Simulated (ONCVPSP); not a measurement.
Scattering properties, ONCV potential for Th

ONCVPSP 4.0.1 input, shortened (lines: element, Z, core and valence counts, functional; n l f; lmax; l rc ep ncon nbas qcut; lloc lpopt rc5 dvloc0; l nproj debl; icmod fcfact rcfact), PBEsol, scalar-relativistic:

```
  Th 90.00   13    5  -116133      upf
    1    0    2.00
    2    0    2.00
    2    1    6.00
    3    0    2.00
    3    1    6.00
    3    2   10.00
    4    0    2.00
    4    1    6.00
    4    2   10.00
    4    3   14.00
    5    0    2.00
    5    1    6.00
    5    2   10.00
    6    0    2.00
    6    1    6.00
    6    2    2.00
    7    0    1.50
    7    1    0.50
    3
    0    2.70    0.00    3    6    3.70
    1    3.00    0.00    4    7    4.20
    2    3.55    0.00    4    9    4.40
    3    2.70    0.34    4    8    4.60
    3    5    2.70    0.00
    0    2    1.70
    1    3    2.90
    2    2    2.00
    3    0    1.40
    3    5.25    1.05
```

In the f channel the program set the typed energies aside and used -0.166 Ha.

The phase is arctan(r·R′/R) of the radial function R(r), unwrapped; energies in Ha, scanned from -3 to 5 Ha. A pole is an energy at which the radial function vanishes at the test radius. The pseudo phase is shifted by a multiple of π to meet the all-electron one at the reference energy, and phase errors are pseudo minus all-electron; the curves can meet again beyond the range given. Levels narrower than the energy grid can be missing from the lists of poles.

Q: For each channel, where are the poles, and over which energies does the pseudopotential scatter like the atom?

A:

| channel | radius (bohr) | reference energy (Ha) | poles, all-electron | poles, pseudo | unbroken range about the reference energy with phases within 0.05 rad | phase error 1 Ha above the reference energy (rad) |
| --- | --- | --- | --- | --- | --- | --- |
| s | 2.73 | -0.18 | -1.62, 2.03 | -2.52, -1.61, 3.17 | -1.8 to 0.2 | +0.063 |
| p | 3.05 | -0.06 | -0.75, 2.12 | -0.75, 2.11 | below 3.8 | -0.000 |
| d | 3.60 | -0.13 | 0.11, 2.10 | 0.11, 2.09, 2.78 | below 0.7 | -0.107 |
| f | 2.73 | -0.17 | -0.04, 2.52 | -0.01, 4.12 | -0.2 to 0.0 | +1.171 |

Note: ghosts flagged at negative energy: s at -69.0 eV; GHOST(+) flagged for d at 72.9 eV, p at 164.1 eV. A true bound ghost makes a file unfit for plane-wave use.

Phases in the s channel:

```csv
E (Ha),all-electron,pseudo
-2.98,1.349,4.199
-2.76,1.329,2.595
-2.54,1.300,1.591
-2.32,1.253,1.433
-2.10,1.148,1.311
-1.88,0.471,0.816
-1.66,-1.512,-1.506
-1.44,-1.710,-1.687
-1.22,-1.795,-1.769
-1.00,-1.867,-1.842
-0.78,-1.952,-1.931
-0.56,-2.078,-2.063
-0.34,-2.300,-2.295
-0.12,-2.759,-2.757
0.10,-3.509,-3.472
0.32,-4.051,-3.990
0.54,-4.311,-4.247
0.76,-4.448,-4.385
0.98,-4.532,-4.468
1.20,-4.588,-4.524
1.42,-4.631,-4.565
1.64,-4.664,-4.596
1.86,-4.693,-4.620
2.08,-4.718,-4.641
2.30,-4.743,-4.658
2.52,-4.767,-4.673
2.74,-4.793,-4.687
2.96,-4.824,-4.700
3.18,-4.861,-4.713
3.40,-4.912,-4.726
3.62,-4.989,-4.740
3.84,-5.128,-4.756
4.06,-5.451,-4.775
4.28,-6.313,-4.802
4.50,-7.143,-4.847
4.72,-7.449,-4.950
4.94,-7.582,-5.495
```

Run time: the ONCVPSP run behind this took 8.4 s of wall time on one thread (processor not recorded).
